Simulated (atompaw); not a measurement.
LDA (PW92) PAW (atompaw) dataset for technetium, scalar-relativistic all-electron reference.

```
Element                 : technetium
Generator               : atompaw 4.2.0.5
Type                    : PAW
Functional              : LDA (PW92)
Relativity              : scalar-relativistic
Frozen core             : [Kr]
Valence charge          : 7
Reference configuration : 4d5 5s0 5p0 (charge +2)
Partial waves           : 5s (bound, empty): rc 2.55 bohr; 5s channel at 0.6 Ry: rc 2.55 bohr; 5p (bound, empty): rc 2.55 bohr; 5p channel at -0.55 Ry: rc 2.55 bohr; 4d (bound): rc 2.55 bohr; 4d channel at -1 Ry: rc 2.00 bohr; 4f channel at -0.1 Ry: rc 2.20 bohr; 4f channel at 1 Ry: rc 2.20 bohr
Local potential         : ultrasoft scheme with l = 4 at 0 Ry, radius 2.05 bohr
Core correction         : smooth core density matched at 2.25 bohr
Augmentation charge     : gaussian compensation charge, radius 2.10 bohr; PAW radius 2.55 bohr; waves and projectors: custom polynom vanderbiltortho
```

Calculated quality:

```json
{
 "Cutoffs needed": "15 Ry and 30 Ry (the cutoffs (Ry, on a coarse ladder) from which the occupation-weighted sum of valence levels, in a spherical-Bessel basis at the reference potential, stays within 10 and 1 mRy of its value at 400 Ry)",
 "Ghost test": "ghost states, extra bound levels that the all-electron valence spectrum of the same l lacks: s at -176.6 eV, p at -59.0 eV; a true bound ghost makes a file unfit for plane-wave use (spherical-Bessel basis up to 400 Ry, 20 bohr box)",
 "Lowest eigenvalue of the overlap operator": "0.09 (s channel)",
 "Overlap eigenvalues printed by atompaw (projector basis)": "0.0172, 0.174, 0.897, 2.54, 18.8, 71.4, 2.87e+03, 1.25e+04",
 "Share of each valence orbital outside the PAW sphere": "5s 58 %, 5p 76 %, 4d 10 %"
}
```

Generation and tests took about 1.3 s on one core of a shared server CPU.
